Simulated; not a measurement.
# Nudged elastic band run: ClF2GeH6NOSi

input.yaml

```yaml
crystal:
  periodic: [false, false, false]
  atoms:
    - { symbol: Ge, position_ang: [0.043164, 0.121277, 0.244416] }
    - { symbol: O, position_ang: [-0.203881, -0.019284, 2.017437] }
    - { symbol: H, position_ang: [-0.786127, -0.794649, 2.147301] }
    - { symbol: Cl, position_ang: [1.864201, -0.612036, -0.734203] }
    - { symbol: F, position_ang: [-0.870953, 1.327603, -0.682733] }
    - { symbol: F, position_ang: [-1.011312, -1.239078, -0.175487] }
    - { symbol: "N", position_ang: [1.200217, 1.85294, 0.884434] }
    - { symbol: H, position_ang: [2.168756, 1.649994, 0.592506] }
    - { symbol: Si, position_ang: [0.60682, 3.478053, 0.30004] }
    - { symbol: H, position_ang: [0.755339, 3.513246, -1.183968] }
    - { symbol: H, position_ang: [-0.78733, 3.662421, 0.797424] }
    - { symbol: H, position_ang: [1.503676, 4.515552, 0.919822] }
    - { symbol: H, position_ang: [1.160431, 1.75346, 1.911709] }
basis:
  gaussian: { orbitals: def2-SVP }
hamiltonian:
  xc: pbe
neb:
  order_check: false
  images: 7
  f_tol: 0.05
  max_iterations: 60
  final_atoms:
    - { symbol: Ge, position_ang: [-0.00371802, 0.62397203, 0.05761708] }
    - { symbol: O, position_ang: [0.81603953, -0.29447496, 2.19613733] }
    - { symbol: H, position_ang: [1.27600353, -1.08173445, 1.83711473] }
    - { symbol: Cl, position_ang: [1.22343601, -0.99097822, -0.73897982] }
    - { symbol: F, position_ang: [-0.73862658, 1.29220652, -1.39021699] }
    - { symbol: F, position_ang: [-1.41496838, -0.09857472, 0.83318713] }
    - { symbol: "N", position_ang: [0.71435838, 2.12015812, 0.75620225] }
    - { symbol: H, position_ang: [1.18475733, 1.97942557, 1.65361156] }
    - { symbol: Si, position_ang: [0.66077551, 3.71809697, -0.00457789] }
    - { symbol: H, position_ang: [1.29373515, 3.71093982, -1.36706835] }
    - { symbol: H, position_ang: [-0.74079124, 4.24738788, -0.12235461] }
    - { symbol: H, position_ang: [1.45276244, 4.60890573, 0.91262691] }
    - { symbol: H, position_ang: [-0.08076267, -0.62583129, 2.41539865] }
  initial_path:
    images:
      - { positions_ang: [[0.043164, 0.121277, 0.244416], [-0.203881, -0.019284, 2.017437], [-0.786127, -0.794649, 2.147301], [1.864201, -0.612036, -0.734203], [-0.870953, 1.327603, -0.682733], [-1.011312, -1.239078, -0.175487], [1.200217, 1.85294, 0.884434], [2.168756, 1.649994, 0.592506], [0.60682, 3.478053, 0.30004], [0.755339, 3.513246, -1.183968], [-0.78733, 3.662421, 0.797424], [1.503676, 4.515552, 0.919822], [1.160431, 1.75346, 1.911709]] }
      - { positions_ang: [[0.03619215, 0.09053291, 0.1814765], [-0.15933213, -0.01458237, 2.04114322], [-0.82475108, -0.66713793, 2.21845254], [1.92881565, -0.45787628, -0.72716672], [-0.84557798, 1.33728419, -0.65774984], [-0.94865229, -1.27317291, -0.27687778], [1.18891072, 1.82728448, 0.84100141], [2.12659745, 1.6407511, 0.77828673], [0.61576649, 3.4657844, 0.28226648], [0.58587844, 3.48458693, -1.16720273], [-0.68114534, 3.72675608, 0.88987205], [1.57807566, 4.4659157, 0.75227287], [1.04222327, 1.5833727, 1.88292326]] }
      - { positions_ang: [[0.0292203, 0.05978882, 0.118537], [-0.11478325, -0.00988073, 2.06484944], [-0.86337516, -0.53962687, 2.28960409], [1.9934303, -0.30371656, -0.72013044], [-0.82020296, 1.34696537, -0.63276667], [-0.88599258, -1.30726782, -0.37826856], [1.17760443, 1.80162897, 0.79756883], [2.0844389, 1.63150819, 0.96406747], [0.62471298, 3.4535158, 0.26449296], [0.41641788, 3.45592786, -1.15043747], [-0.57496069, 3.79109116, 0.9823201], [1.65247531, 4.4162794, 0.58472373], [0.92401553, 1.4132854, 1.85413752]] }
      - { positions_ang: [[0.02224845, 0.02904473, 0.0555975], [-0.07023438, -0.0051791, 2.08855566], [-0.90199924, -0.4121158, 2.36075563], [2.05804496, -0.14955683, -0.71309415], [-0.79482794, 1.35664656, -0.60778351], [-0.82333287, -1.34136273, -0.47965934], [1.16629815, 1.77597345, 0.75413624], [2.04228035, 1.62226529, 1.1498482], [0.63365947, 3.4412472, 0.24671945], [0.24695733, 3.42726879, -1.1336722], [-0.46877603, 3.85542624, 1.07476816], [1.72687497, 4.3666431, 0.4171746], [0.8058078, 1.24319811, 1.82535178]] }
      - { positions_ang: [[0.0152766, -0.00169935, -0.007342], [-0.0256855, -0.00047746, 2.11226188], [-0.94062331, -0.28460474, 2.43190717], [2.12265961, 0.00460289, -0.70605787], [-0.76945292, 1.36632774, -0.58280035], [-0.76067316, -1.37545764, -0.58105012], [1.15499186, 1.75031793, 0.71070365], [2.0001218, 1.61302239, 1.33562894], [0.64260596, 3.42897859, 0.22894593], [0.07749677, 3.39860972, -1.11690693], [-0.36259138, 3.91976133, 1.16721621], [1.80127462, 4.3170068, 0.24962547], [0.68760006, 1.07311081, 1.79656604]] }
      - { positions_ang: [[0.01052794, 0.15471849, 0.00889777], [0.18474576, -0.07397684, 2.13323074], [-0.3864666, -0.48388716, 2.28320906], [1.89785371, -0.24429239, -0.71428836], [-0.76174633, 1.34779744, -0.78465451], [-0.92424697, -1.05623691, -0.2274908], [1.04483349, 1.84277798, 0.7220783], [1.79628068, 1.70462318, 1.41512459], [0.64714835, 3.50125819, 0.17056497], [0.38155636, 3.47669225, -1.17944729], [-0.45714134, 4.00166797, 0.8448235], [1.71414658, 4.38998153, 0.41537583], [0.49550938, 0.64837528, 1.95127419]] }
      - { positions_ang: [[0.00577929, 0.31113634, 0.02513754], [0.39517701, -0.14747621, 2.1541996], [0.16769011, -0.68316959, 2.13451095], [1.67304781, -0.49318767, -0.72251885], [-0.75403975, 1.32926713, -0.98650867], [-1.08782077, -0.73701618, 0.12606851], [0.93467512, 1.93523803, 0.73345295], [1.59243956, 1.79622398, 1.49462025], [0.65169074, 3.57353778, 0.11218402], [0.68561596, 3.55477477, -1.24198764], [-0.55169131, 4.08357461, 0.5224308], [1.62701853, 4.46295627, 0.58112619], [0.3034187, 0.22363976, 2.10598235]] }
      - { positions_ang: [[0.00103064, 0.46755418, 0.04137731], [0.60560827, -0.22097559, 2.17516847], [0.72184682, -0.88245202, 1.98581284], [1.44824191, -0.74208294, -0.73074933], [-0.74633317, 1.31073683, -1.18836283], [-1.25139458, -0.41779545, 0.47962782], [0.82451675, 2.02769808, 0.7448276], [1.38859845, 1.88782477, 1.5741159], [0.65623313, 3.64581737, 0.05380307], [0.98967556, 3.6328573, -1.304528], [-0.64624127, 4.16548124, 0.2000381], [1.53989049, 4.535931, 0.74687655], [0.11132802, -0.20109577, 2.2606905]] }
      - { positions_ang: [[-0.00371802, 0.62397203, 0.05761708], [0.81603953, -0.29447496, 2.19613733], [1.27600353, -1.08173445, 1.83711473], [1.22343601, -0.99097822, -0.73897982], [-0.73862658, 1.29220652, -1.39021699], [-1.41496838, -0.09857472, 0.83318713], [0.71435838, 2.12015812, 0.75620225], [1.18475733, 1.97942557, 1.65361156], [0.66077551, 3.71809697, -0.00457789], [1.29373515, 3.71093982, -1.36706835], [-0.74079124, 4.24738788, -0.12235461], [1.45276244, 4.60890573, 0.91262691], [-0.08076267, -0.62583129, 2.41539865]] }
```

Command:

```bash
$ dft run input.yaml --threads 4 --pin off --max-ram 5120MiB --backend cpu --events-out ev --progress --plain --runs-dir out
```

Output, in part (warnings, iteration lines, the closing report on the highest movable image, with atoms numbered from 0):

```
NEB end point (image 0): max|allowed force component| = 2.302e-2 eV/Å (the criterion of neb.relax_end_points is 1.000e-2)
NEB end point (image 8): max|allowed force component| = 2.047e-2 eV/Å (the criterion of neb.relax_end_points is 1.000e-2)
NEB iter   1: max|band force component| = 3.577e2 eV/Å  barrier→ = 68.1825 eV  barrier← = 67.9009 eV  Δτ_max = 0.2000 Å  (277 SCF iters)
NEB iter   2: max|band force component| = 8.346e1 eV/Å  barrier→ = 25.1157 eV  barrier← = 24.8342 eV  Δτ_max = 0.2000 Å  (241 SCF iters)
NEB iter   3: max|band force component| = 4.897e1 eV/Å  barrier→ = 12.4745 eV  barrier← = 12.1929 eV  Δτ_max = 0.2000 Å  (238 SCF iters)
NEB iter   4: max|band force component| = 2.308e1 eV/Å  barrier→ = 4.8776 eV  barrier← = 4.5960 eV  Δτ_max = 0.2000 Å  (233 SCF iters)
NEB iter   5: max|band force component| = 1.015e1 eV/Å  barrier→ = 1.8772 eV  barrier← = 1.5956 eV  Δτ_max = 0.2000 Å  (235 SCF iters)
NEB iter   6: max|band force component| = 9.964e0 eV/Å  barrier→ = 3.7739 eV  barrier← = 3.4923 eV  Δτ_max = 0.1021 Å  (223 SCF iters)
NEB iter   7: max|band force component| = 6.666e0 eV/Å  barrier→ = 1.6437 eV  barrier← = 1.3622 eV  Δτ_max = 0.1031 Å  (217 SCF iters)
NEB iter   8: max|band force component| = 5.703e0 eV/Å  barrier→ = 1.2765 eV  barrier← = 0.9949 eV  Δτ_max = 0.1032 Å  (217 SCF iters)
NEB iter   9: max|band force component| = 5.940e0 eV/Å  barrier→ = 1.1211 eV  barrier← = 0.8395 eV  Δτ_max = 0.1024 Å  (207 SCF iters)
NEB iter  10: max|band force component| = 1.440e0 eV/Å  barrier→ = 0.9287 eV  barrier← = 0.6472 eV  Δτ_max = 0.2000 Å  (210 SCF iters)
NEB iter  11: max|band force component| = 7.115e-1 eV/Å  barrier→ = 0.8896 eV  barrier← = 0.6080 eV  CI = image 3  Δτ_max = 0.2000 Å  (212 SCF iters)
NEB iter  12: max|band force component| = 4.784e-1 eV/Å  barrier→ = 1.0372 eV  barrier← = 0.7556 eV  CI = image 3  Δτ_max = 0.1471 Å  (220 SCF iters)
NEB iter  13: max|band force component| = 3.395e-1 eV/Å  barrier→ = 0.9975 eV  barrier← = 0.7160 eV  CI = image 3  Δτ_max = 0.0755 Å  (210 SCF iters)
NEB iter  14: max|band force component| = 2.439e-1 eV/Å  barrier→ = 0.9521 eV  barrier← = 0.6705 eV  CI = image 3  Δτ_max = 0.1596 Å  (208 SCF iters)
NEB iter  15: max|band force component| = 2.703e-1 eV/Å  barrier→ = 0.9348 eV  barrier← = 0.6532 eV  CI = image 3  Δτ_max = 0.0799 Å  (211 SCF iters)
NEB iter  16: max|band force component| = 1.494e-1 eV/Å  barrier→ = 0.9172 eV  barrier← = 0.6357 eV  CI = image 3  Δτ_max = 0.0800 Å  (208 SCF iters)
NEB iter  17: max|band force component| = 1.460e-1 eV/Å  barrier→ = 0.9092 eV  barrier← = 0.6276 eV  CI = image 3  Δτ_max = 0.0798 Å  (207 SCF iters)
NEB iter  18: max|band force component| = 1.222e-1 eV/Å  barrier→ = 0.9068 eV  barrier← = 0.6253 eV  CI = image 3  Δτ_max = 0.0531 Å  (214 SCF iters)
NEB iter  19: max|band force component| = 1.047e-1 eV/Å  barrier→ = 0.9059 eV  barrier← = 0.6244 eV  CI = image 3  Δτ_max = 0.0547 Å  (211 SCF iters)
NEB iter  20: max|band force component| = 7.437e-2 eV/Å  barrier→ = 0.9056 eV  barrier← = 0.6240 eV  CI = image 3  Δτ_max = 0.0198 Å  (213 SCF iters)
NEB iter  21: max|band force component| = 5.409e-2 eV/Å  barrier→ = 0.9053 eV  barrier← = 0.6238 eV  CI = image 3  Δτ_max = 0.0410 Å  (216 SCF iters)
NEB iter  22: max|band force component| = 7.040e-2 eV/Å  barrier→ = 0.9052 eV  barrier← = 0.6236 eV  CI = image 3  Δτ_max = 0.0181 Å  (203 SCF iters)
NEB iter  23: max|band force component| = 2.519e-2 eV/Å  barrier→ = 0.9050 eV  barrier← = 0.6235 eV  CI = image 3  Δτ_max = 0.0000 Å  (406 SCF iters)
Total energy: -85943.17161856 eV, -3158.3533026081 hartree
Atom 0 at     0.177523     0.246918    -0.010514 Å, force    -0.003614     0.002675    -0.004504 eV/Å
Atom 1 at     0.512350    -0.136094     1.945116 Å, force     0.004549    -0.013264     0.000099 eV/Å
Atom 2 at    -0.348757    -0.272273     2.390114 Å, force    -0.000746     0.001271    -0.000480 eV/Å
Atom 3 at     1.471000    -1.296840    -0.771179 Å, force    -0.001654    -0.000056    -0.000442 eV/Å
Atom 4 at    -0.222843     1.139111    -1.494330 Å, force     0.003448    -0.003561     0.002168 eV/Å
Atom 5 at    -1.506463    -0.153494     0.326003 Å, force    -0.000327     0.001983     0.001941 eV/Å
Atom 6 at     1.129500     1.804311     0.775425 Å, force    -0.005324     0.007132     0.003466 eV/Å
Atom 7 at     2.135120     1.717444     0.556877 Å, force     0.000343    -0.006083     0.003356 eV/Å
Atom 8 at     0.485375     3.452425     0.427344 Å, force    -0.004728     0.000313     0.001994 eV/Å
Atom 9 at     0.839980     3.896713    -0.957379 Å, force     0.002432     0.000477    -0.001242 eV/Å
Atom 10 at    -0.996472     3.372116     0.624466 Å, force     0.000166     0.000029    -0.002232 eV/Å
Atom 11 at     1.091222     4.393121     1.430807 Å, force    -0.000175     0.000585    -0.000842 eV/Å
Atom 12 at     0.875465     1.046042     1.795950 Å, force     0.005632     0.008498    -0.003281 eV/Å
Dipole moment:     0.329807     0.510492     0.560875 e Å
```

It converged. A vibrational analysis at the climbing image gives one clearly imaginary mode, 962i cm⁻¹: a first-order saddle point. The orbitals stay closed-shell, which can raise the energy where a bond breaks towards radicals; this wasn't checked here.

Final band (atoms are numbered from 1 in the order of the input):

| image | path coordinate (Å) | energy (eV) | Ge1–O2 (Å) | N7–H13 (Å) | O2–H13 (Å) |
| --- | --- | --- | --- | --- | --- |
| 0 | 0.00 | 0.00 | 1.80 | 1.03 | 2.24 |
| 1 | 1.00 | 0.04 | 1.80 | 1.03 | 2.19 |
| 2 | 2.00 | 0.30 | 1.83 | 1.04 | 1.88 |
| 3 | 3.00 | 0.91 | 2.02 | 1.30 | 1.25 |
| 4 | 3.91 | 0.49 | 2.41 | 2.04 | 0.99 |
| 5 | 4.81 | 0.45 | 2.47 | 2.37 | 0.98 |
| 6 | 5.72 | 0.41 | 2.50 | 2.73 | 0.98 |
| 7 | 6.63 | 0.32 | 2.51 | 3.11 | 0.98 |
| 8 | 7.54 | 0.28 | 2.47 | 3.31 | 0.98 |

Time of the run: 6.4 min on 4 threads of Arm Neoverse V2, with other jobs on the host, peak memory 0.24 GiB.
